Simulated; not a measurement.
## Abstraction of Cl: GaHCl2 + SbCl2 → GaHCl + SbCl3

Species: GaHCl2 `[Cl][GaH][Cl]`, singlet; SbCl2 `[Cl][Sb][Cl]`, doublet; GaHCl `[Cl][GaH]`, doublet; SbCl3 (antimony trichloride) `[Cl][Sb]([Cl])[Cl]`, singlet. A radical takes Cl: the energy is the difference in strength between the Ga–Cl bond broken and the Sb–Cl bond made.

Shapes, held fixed at every level: PBE0-D4/def2-TZVP. Programs: an electronic-structure code. The zero-point and thermal change to 298 K, harmonic and unscaled (PBE0-D4/def2-TZVP), is -3.3 kJ/mol.

Question: Estimate ΔH(298 K) of this reaction.

Answer: The highest level, CCSD(T)/def2-TZVPP, gives ΔH(298 K) = +113.7 kJ/mol; the levels span +82.0 to +131.2. The column of differences is taken from that level and isn't an error. No measured value is set beside it here. Open shells run unrestricted. For atoms past krypton def2 sets carry core potentials with scalar relativity. Relativity is left out for Ga. Outer-core shells of Ga, Sb are correlated in most correlated rows, in sets that cover them unevenly. Core time is wall time times threads, on shared x86 and Arm servers, and rough.

| level | kind | ΔH(298 K) (kJ/mol) | less CCSD(T)/def2-TZVPP | core time (sum over the molecules) |
| --- | --- | --- | --- | --- |
| MP2/def2-SVP | perturbation theory | +131.2 | +17.5 | – |
| MP2/def2-TZVPP | perturbation theory | +111.1 | -2.6 | – |
| SPW92/def2-TZVPP | LDA | +86.7 | -27.0 | 11 s |
| PBE-D4/def2-TZVPP | GGA | +82.0 | -31.7 | 21 s |
| PBE0-D4/def2-TZVPP | global hybrid | +96.0 | -17.7 | 31 s |
| B2PLYP/def2-TZVPP | double hybrid | +102.4 | -11.3 | 45 s |
| CCSD(T)/def2-SVP | coupled cluster or CI | +131.2 | +17.5 | 19 s |
| CCSD(T)/def2-TZVPP | coupled cluster or CI | +113.7 | 0.0 | 3.3 min |

Time and hardware: 28 timed runs behind this (inputs of 3 to 4 atoms) took 1.1 to 58 s of wall time each (median 3.5 s), on 2 threads (processor not recorded). For example: CCSD(T)/def2-SVP single point (4 runs), 1.9 to 3.3 s each; PBE-D4/def2-TZVPP single point (4 runs), 1.8 to 3.9 s each; PBE0-D4/def2-TZVPP single point (4 runs), 3.1 to 5.5 s each; CCSD(T)/def2-TZVPP single point (4 runs), 12 to 49 s each; PBE0-D4/def2-TZVP vibrational analysis (4 runs), 29 to 58 s each. This isn't a like-for-like benchmark. The program was a development build.
